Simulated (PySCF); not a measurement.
Identify the unknown among the candidates.

All candidates are C6H5FO.

- Rotational structure: rotational constants A, B, C: 3.795, 1.811, 1.226 GHz [PBE0-D3(BJ)/def2-TZVP]
- 13C NMR: chemical shifts (computed TMS as zero) by class: 174.2 (1 C), 166.5 (1 C), 138.4 (1 C), 115.5 (1 C), 111.9 (1 C), 105.4 (1 C) ppm [GIAO B97-2/pcSseg-2]
- NMR, other nuclei: isotropic shieldings of nuclei other than C and H, by class: 207 (1 O), 291 (1 F) ppm [GIAO B97-2/pcSseg-2]
- 1H NMR: chemical shifts (computed TMS as zero) by class: 7.46 (1 H), 6.87 (1 H), 6.76 (1 H), 6.37 (1 H), 4.23 (1 H) ppm [GIAO B97-2/pcSseg-2]
- Dipole: 0.85 D [B97-2/pcSseg-2]

Gas-phase values; electronic properties from PySCF, density fitting. Levels stand in brackets. The structure is a single PBE0-D3(BJ)/def2-TZVP conformer in the gas phase; no vibrational or solvent corrections. NMR values are class means; diastereotopic atoms form classes of their own.

Question: Which candidate is it?
A. `Oc1ccc(F)cc1`
B. `Oc1cccc(F)c1`
C. `Oc1ccccc1F`

Answer: B. It is `Oc1cccc(F)c1`. Numbering: `[OH:1][c:2]1[cH:3][cH:4][cH:5][c:6]([F:7])[cH:8]1`. Its formula, C6H5FO, gives 4 degrees of unsaturation: 1 ring and 3 π bonds in the structure found (Kekulé form). 6 carbons fall into 6 classes; from least to most shielded: aromatic C–F carbon [C6] (174.2 ppm), aromatic carbon bearing oxygen [C2] (166.5 ppm), aromatic CH carbon [C4] (138.4 ppm), aromatic CH carbon [C3] (115.5 ppm), aromatic CH carbon [C5] (111.9 ppm), aromatic CH carbon [C8] (105.4 ppm). Hydrogen classes from least to most shielded: 1 H on an aromatic CH carbon, C4 (7.46 ppm), 1 H on an aromatic CH carbon, C3 (6.87 ppm), 1 H on an aromatic CH carbon, C5 (6.76 ppm), 1 H on an aromatic CH carbon, C8 (6.37 ppm), 1 H on a phenol-type oxygen, O1 (4.23 ppm). The other shieldings belong to: 207 ppm, phenol-type oxygen [O1]; 291 ppm, aryl fluorine [F7]. The optimised geometry has point group Cs and is an asymmetric top.

The others, at the same levels:
- `Oc1ccccc1F` fails: its computed 13C shifts are 159.9 (1 C), 153.1 (1 C), 131.4 (1 C), 125.4 (1 C), 122.6 (1 C), 121.0 (1 C) ppm, 1H shifts are 7.27 (1 H), 7.27 (1 H), 7.24 (1 H), 7.02 (1 H), 5.06 (1 H) ppm and rotational constant A is 3.378 GHz (against 3.795 GHz).
- `Oc1ccc(F)cc1` fails: it has 4 carbon classes against 6; its computed 13C shifts are 166.5 (1 C), 160.5 (1 C), 122.5 (2 C), 120.3 (2 C) ppm, 1H shifts are 7.13 (2 H), 6.84 (2 H), 4.01 (1 H) ppm and rotational constant A is 5.701 GHz (against 3.795 GHz).

Each candidate is one conformer, not necessarily the lowest. Dipoles, sizes and rotational constants follow the conformer. The torsions of the flexible species, by atom-mapped SMILES:
- `[OH:1][c:2]1[cH:3][cH:4][cH:5][c:6]([F:7])[cH:8]1`: H–O1–C2–C3 180°
- `[OH:1][c:2]1[cH:3][cH:4][cH:5][cH:6][c:7]1[F:8]`: H–O1–C2–C3 180°
- `[OH:1][c:2]1[cH:3][cH:4][c:5]([F:6])[cH:7][cH:8]1`: H–O1–C2–C3 -2°

Wall time of the runs with 13 atoms in the input: B97-2/pcSseg-2 NMR shielding (3 runs), 48 to 61 s each; PBE0-D3(BJ)/def2-TZVP geometry optimisation (3 runs), 3.6 to 5.8 min each. They ran on one thread of various Arm Neoverse and Intel Xeon processors. The times give a sense of scale, and aren't a controlled comparison. The hosts were shared, so the times are rough.
